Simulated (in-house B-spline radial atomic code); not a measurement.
# Removing one electron from Po²⁰⁺

Closed shell [Kr] 4d10 4f14 5s2 (5p1/2)2. Computed with an all-electron radial atomic-structure program (B-spline basis): Koopmans values of Dirac-Hartree-Fock plus a diagonal self-energy, in second order or with its direct term screened (direct RPA, with the hole-particle interaction, or full time-dependent Hartree-Fock), linearised in energy; no-pair Dirac-Coulomb Hamiltonian, finite nucleus. Shifts add to the Koopmans value (the ΔSCF shift is orbital relaxation alone); the final value takes TDHF screening with Breit and QED.

The shells are closed in jj coupling only; the real ground state mixes other jj configurations.

Command:
```bash
python run_mb.py task.json out
```
Settings (nuclear radius in fm, box in bohr, cutoff in hartree; a minus after a letter marks j = l - 1/2):
```
basis_form          2
Z                   84
core_configuration  [Kr] 4d10 4f14 5s2 5p-2
rms_radius          5.5628
mass_number         209
speed_of_light      137.036
box_radius          4.67
lmax                7
intervals           58
virtual_cutoff      28224.0
```

Time taken, with all properties: 89 s on 1 thread of Intel(R) Xeon(R) Platinum 8259CL CPU @ 2.50GHz, on a shared host.

Energies in eV:

```
subshell  Koopmans  ΔSCF shift  second order  direct RPA  hole-particle  TDHF  Breit + QED  final
   5p1/2    545.61      -0.514             ?           ?              ?     ?            ?      ?
```

What does the self-energy do to 5p1/2?

It shifts the removal energy by 1.487 eV in second order, 1.388 with direct RPA, 1.437 with the hole-particle term and 1.478 with TDHF screening (quasi-particle weight 0.991); Breit and QED add -0.834 eV. The final value is 546.26 eV, against 560 ± 30 eV (NIST, tabulated theory).
